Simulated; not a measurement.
Results of a calculation; reference values are marked as such.
Species: Ar3+. Configuration: [Ne] 3s2 3p3 (the NIST ground configuration). Level of theory: non-relativistic Kohn-Sham, LDA (Slater exchange, Perdew-Wang correlation), spin-unpolarised, spherical densities, point nucleus (a radial shooting solver on a logarithmic mesh with Libxc functionals).

Local quantities along the radius. ELF = 1/(1 + alpha^2) is the electron localisation function; alpha = (tau - tau_W)/tau_unif compares the Pauli kinetic energy density with that of the uniform gas.

```
   r/bohr * ELF (the largest magnitude, 1, reaches the edge; | marks zero)
 0.002797 |                                                      *
 0.003179 |                                                      *
 0.003613 |                                                      *
  0.00414 |                                                      *
 0.004705 |                                                      *
 0.005348 |                                                      *
 0.006078 |                                                      *
 0.006908 |                                                      *
 0.007914 |                                                      *
 0.008995 |                                                      *
  0.01022 |                                                      *
  0.01162 |                                                      *
  0.01321 |                                                      *
  0.01501 |                                                      *
   0.0172 |                                                      *
  0.01954 |                                                      *
  0.02221 |                                                      *
  0.02525 |                                                      *
  0.02869 |                                                      *
  0.03287 |                                                      *
  0.03736 |                                                      *
  0.04246 |                                                      *
  0.04826 |                                                     *
  0.05485 |                                                     *
  0.06284 |                                                    *
  0.07142 |                                                 *
  0.08118 |                                            *
  0.09226 |                                    *
   0.1049 |                         *
   0.1201 |                *
   0.1365 |             *
   0.1552 |             *
   0.1764 |                 *
   0.2005 |                         *
   0.2278 |                                  *
    0.261 |                                         *
   0.2967 |                                            *
   0.3372 |                                              *
   0.3832 |                                              *
   0.4356 |                                            *
    0.499 |                                     *
   0.5672 |                       *
   0.6446 |         *
   0.7326 |     *
   0.8327 |       *
    0.954 |                    *
    1.084 |                                     *
    1.232 |                                             *
    1.401 |                                              *
    1.592 |                                             *
    1.824 |                                          *
    2.073 |                                   *
    2.356 |                       *
    2.677 |           *
    3.043 |   *
    3.459 |*
    3.963 *
    4.504 *
    5.119 *
```

On this mesh the ELF has minima near r = 0.14, 0.73 bohr, which separate the shells, and maxima near 0.38 (0.86), 1.4 (0.86).

Cost: the run behind this took 0.06 s on one thread (processor not recorded).
